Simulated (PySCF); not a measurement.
# What settings do to a single point of Pm(OCH3)3

The sound run of Pm(OCH3)3 (singlet in the valence; each metal's 4f electrons, 4 of them, lie in its core potential, out of spins and levels) uses PySCF 2.14.0, RKS PBE, Pm lcecp-1-SVP with ECP50, O def2-SVP, C def2-SVP, H def2-SVP; non-relativistic Hamiltonian with scalar-relativistic core potentials where named; density fitting; no spin-orbit coupling, grid (50, 194), threshold 1e-8 Eh and 55 cycles, at the relaxed geometry:

```xyz
16

Pm    0.0000    0.0000   -0.0196
O     2.1300    0.0048   -0.0032
C     3.5211   -0.0010    0.0119
H     3.9506    0.3037   -0.9738
H     3.9367    0.7063    0.7711
H     3.9395   -1.0109    0.2461
O    -1.0692    1.8423   -0.0032
C    -1.7597    3.0499    0.0119
H    -2.2383    3.2695   -0.9738
H    -2.5800    3.0562    0.7711
H    -1.0943    3.9172    0.2461
O    -1.0609   -1.8471   -0.0032
C    -1.7614   -3.0489    0.0119
H    -1.7123   -3.5732   -0.9738
H    -1.3567   -3.7624    0.7711
H    -2.8452   -2.9063    0.2461
```

There Pm1 has a Mulliken charge of 1.05 e and the dipole about the centre of mass is 0.11 D. Each run below changes one thing and starts from free metal ions and neutral atoms unless it says otherwise; with 55 cycles, smearing, a level shift and second-order steps follow where DIIS fails, and their cycles count. Energy shifts count from the sound run. On f atoms grids over 110 angular points are at least (60, 302).

| change | outcome | cycles | energy shift (eV) | largest force component (eV/Å) | charge on Pm1 (e) | dipole about the centre of mass (D) |
| --- | --- | --- | --- | --- | --- | --- |
| start from a density of up to 30 smeared cycles (not counted) | converged | 9 | 0.0000 | 0.01 | 1.05 | 0.11 |
| threshold 1e-05 | converged | 7 | 0.0000 | 0.01 | 1.05 | 0.11 |
| all coordinates × 0.94 | converged | 9 | 1.89 | 2.55 | 0.93 | 0.11 |
| C13 put 1.1 Å from Pm1, limit 76 cycles | converged | 17 | 60.74 | 160.79 | 0.57 | 1.87 |
| charge changed by +5, spin kept, limit 82 cycles | refused | – | – | – | – | – |

How does the run with this change end: grid (30, 86)?

outcome converged, cycles 10, energy shift (eV) 0.0068, largest force component (eV/Å) 0.38, charge on Pm1 (e) 1.05, dipole about the centre of mass (D) 0.11.

Unsound on purpose, so not properties of the compound: C13 put 1.1 Å from Pm1, limit 76 cycles.

Forces carry noise of the integration grid, about 0.01 to 0.03 eV/Å.

A frequency check found unstable modes (4, the lowest at -38 cm⁻¹), so the relaxed geometry is a saddle point, or these are noise. An lcecp potential fixes the number of 4f electrons, so in runs with it no electron can move into or out of that shell.

Timing: 7 of the runs behind this (PySCF; inputs of 16 atoms) took 7.5 to 38 s of wall time each (median 10 s), on 4 threads of AMD EPYC 7R43 (Zen 3). The hosts were shared, so the times are rough.
